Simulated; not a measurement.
H I, configuration 1s1 (the NIST ground configuration).

All-electron calculation, non-relativistic Kohn-Sham, OLYP, spin-polarised, spherical densities, point nucleus; open shells are filled with parallel spins first. Program: a radial shooting solver on a logarithmic mesh with Libxc functionals.

Energy parts (hartree):
| part | energy |
|---|---|
| total | -0.49866 |
| kinetic | 0.49866 |
| electron-nucleus | -0.99800 |
| Hartree | 0.30869 |
| exchange-correlation | -0.30801 |

Orbitals (lengths in bohr, moments of r in powers of bohr):
orbital  occ.  eigenvalue (hartree)    <r>
1s up       1              -0.27129  1.534

The highest occupied level is 1s up at -7.382 eV. Virial ratio -V/T = 2.00000. Spin moment in Bohr magnetons: 1. The spin density at the nucleus is 0.3271 e/bohr^3 (1s 0.3271), a Fermi contact field of 17.2 T.

Cost: the run behind this took 0.04 s (wall time) on one thread (processor not recorded).
